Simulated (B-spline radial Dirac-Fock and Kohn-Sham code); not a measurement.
**Np 6d5/2: cross section and angular parameters**

System: atomic neptunium, [Rn] 5f4 6d1 7s2; threshold 3.69 eV (orbital energy of the model). Model: Dirac-Hartree-Slater photoionisation with a Latter tail; cross sections with all multipoles, angular parameters from the dipole term and its interference with E2. Program: a B-spline atomic structure program.

For linearly polarised light dσ/dΩ = σ/(4π) [1 + β P₂(cos θ) + (δ + γ cos²θ) sin θ cos φ], with θ from the polarisation vector and φ the angle between the beam and the projection of the electron momentum on the plane normal to the polarisation.

| hν (eV) | σ (kb) | β | γ | δ |
| --- | --- | --- | --- | --- |
| 60 | 94.8 | 1.648 | 0.027 | -0.001 |
| 74.2 | 46.7 | 1.844 | -0.010 | -0.001 |
| 81.2 | 34.2 | 1.913 | -0.009 | 0.000 |
| 100 | 16.2 | 1.999 | 0.086 | -0.001 |
| 124 | 7.24 | 1.844 | 0.332 | -0.020 |
| 150 | 3.69 | 1.308 | 0.534 | -0.051 |
| 180 | 2.21 | 0.450 | 0.475 | -0.063 |
| 184 | 2.11 | 0.344 | 0.448 | -0.061 |
| 200 | 1.81 | -0.022 | 0.319 | -0.049 |
| 207 | 1.72 | -0.146 | 0.260 | -0.041 |
| 304 | 1.36 | -0.330 | -0.060 | 0.048 |
| 343 | ? | ? | ? | ? |
| 346 | 1.32 | -0.126 | -0.011 | 0.058 |
| 400 | 1.26 | 0.119 | 0.074 | 0.059 |
| 713 | 0.843 | 0.871 | 0.252 | 0.021 |
| 753 | 0.798 | 0.920 | 0.245 | 0.018 |
| 1300 | 0.391 | 1.263 | 0.066 | 0.000 |
| 1330 | 0.378 | 1.272 | 0.058 | 0.000 |
| 1830 | 0.221 | 1.370 | -0.030 | 0.003 |
| 1940 | 0.199 | 1.383 | -0.037 | 0.004 |
| 2984.4 | 0.0847 | 1.425 | 0.020 | 0.019 |
| 3390 | 0.0642 | 1.424 | 0.079 | 0.025 |
| 4000 | 0.0440 | 1.414 | 0.184 | 0.034 |
| 5030 | 0.0253 | 1.386 | 0.378 | 0.049 |
| 6000 | 0.0161 | 1.354 | 0.561 | 0.064 |
| 7150 | 0.0101 | 1.315 | 0.768 | 0.082 |
| 9930 | 0.00397 | 1.223 | 1.204 | 0.127 |
| 10900 | 0.00301 | 1.194 | 1.335 | 0.143 |
| 13600 | 0.00153 | 1.117 | 1.651 | 0.188 |
| 15000 | 0.00112 | 1.082 | 1.793 | 0.210 |

Problem. Give the values at 343 eV.

Solution. σ = 1.32 kb, β = -0.140, γ = -0.015, δ = 0.058.

Values without a named source are computed, but for edge energies of neutral atoms, which are taken from tables.
